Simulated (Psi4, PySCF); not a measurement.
HO₃S, charge -1, singlet, at a GFN2-xTB geometry (a state made from the parent by changing its charge). Base run: PBE0/6-31G, TDDFT run with PySCF.

PySCF was given this input:
```python
from pyscf import gto, scf, dft, tdscf

mol = gto.Mole()
mol.atom = '''
    O    -0.302408    1.371431    0.146571
    S    -0.226403   -0.026357   -0.351523
    O    -0.986679   -0.961775    0.499969
    O     1.516792   -0.402503   -0.005121
    H     1.800807    0.364494    0.493026
'''
mol.basis = '6-31g'
mol.charge = -1
mol.spin = 0
mol.verbose = 4
mol.build()

mf = dft.RKS(mol)
mf.xc = 'pbe0'
mf.kernel()
td = mf.TDDFT()
td.nstates = 5
td.kernel()
td.analyze()
```

Programs used: Psi4, PySCF; a row that names a program was run with it.

Variants of this job, named by their change:

```
change                 first excitation (eV)  oscillator strength of the first  second (eV)
---------------------  ---------------------  --------------------------------  -----------
base                                    5.47                             0.039         6.20
functional = pbe                        5.29                             0.033         5.82
basis = 6-31+G*                         5.24                             0.117         5.35
functional = camb3lyp                   5.49                             0.040         6.26
nstates = 2                             5.47                             0.039         6.20
functional = blyp                       5.26                             0.033         5.76
conv_tol = 1e-3                         5.47                             0.039         6.20
functional = m062x                      5.41                             0.042         6.35
code = psi4                             5.47                             0.039         6.20
nstates = 10                            5.47                             0.039         6.20
functional = lc_wpbe                    5.56                             0.041         6.43
```

An iterative solver can miss low states, so a row lists the states that it found.
